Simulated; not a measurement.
C3H12AlN, triplet, geometry from GFN2-xTB (such geometries of metal compounds can be far from the true shape) (a higher spin typed on purpose: for a closed-shell molecule this is an excited state); the program with CAM-B3LYP/cc-pVDZ.

The program was given this input:
Input:
```yaml
crystal:
  periodic: [false, false, false]
  atoms:
    - {symbol: Al, position_ang: [0.81356626, 1.36163868, 0.78662404]}
    - {symbol: H, position_ang: [2.21764177, 0.67308029, 0.37485736]}
    - {symbol: H, position_ang: [-0.51716751, 1.22694123, 1.99883333]}
    - {symbol: H, position_ang: [0.90272358, 0.52152248, 2.27199629]}
    - {symbol: C, position_ang: [0.30701776, -0.29210610, -1.58312928]}
    - {symbol: N, position_ang: [-0.22216297, -0.29253438, -0.23009154]}
    - {symbol: C, position_ang: [-1.66044059, -0.09487296, -0.26399794]}
    - {symbol: C, position_ang: [0.10593015, -1.54259734, 0.42991302]}
    - {symbol: H, position_ang: [-0.11512304, -1.10272099, -2.18760537]}
    - {symbol: H, position_ang: [1.38955887, -0.39847419, -1.53894685]}
    - {symbol: H, position_ang: [0.07977545, 0.66413217, -2.05575179]}
    - {symbol: H, position_ang: [-2.04864497, -0.09838585, 0.75317308]}
    - {symbol: H, position_ang: [-2.16599994, -0.87447886, -0.84565974]}
    - {symbol: H, position_ang: [-1.87575582, 0.87779813, -0.70786795]}
    - {symbol: H, position_ang: [-0.27655174, -2.40925879, -0.12169005]}
    - {symbol: H, position_ang: [1.18913326, -1.61606145, 0.51350198]}
    - {symbol: H, position_ang: [-0.31585418, -1.54019797, 1.43297298]}
basis:
  gaussian:
    orbitals: cc-pVDZ
hamiltonian:
  xc: cam_b3lyp
magnetization: {spin_polarized: true, initial_magnetization: 2}
```

Output, abridged:

```
Functional definition: CAM-B3LYP
1224 factors; integrals over basis functions are off by at most 1.3e-3 eV
495 factors; integrals over basis functions are off by at most 1.0e-5 eV
mean field evaluation 1: about -11382.4055 eV, gradient 2.8e1 eV
mean field evaluation 2: about -11383.5404 eV, gradient 2.5e1 eV
mean field evaluation 4: about -11386.4183 eV, gradient 1.6e0 eV
mean field evaluation 8: about -11386.6881 eV, gradient 9.0e-2 eV
mean field evaluation 16: about -11386.6883 eV, gradient 7.7e-4 eV
mean field -11386.68830249 eV, -418.4530769421 hartree, gradient 1.9e-5 eV, S^2 2.009437; 0 other end points of the search recorded, 0 dependent functions left out
reference -11386.68843779 eV, -418.4530819142 hartree; 26, 24 occupied and 108, 110 virtual orbitals, 1224 factors
Total energy: -11386.68843779 eV, -418.4530819142 hartree
```
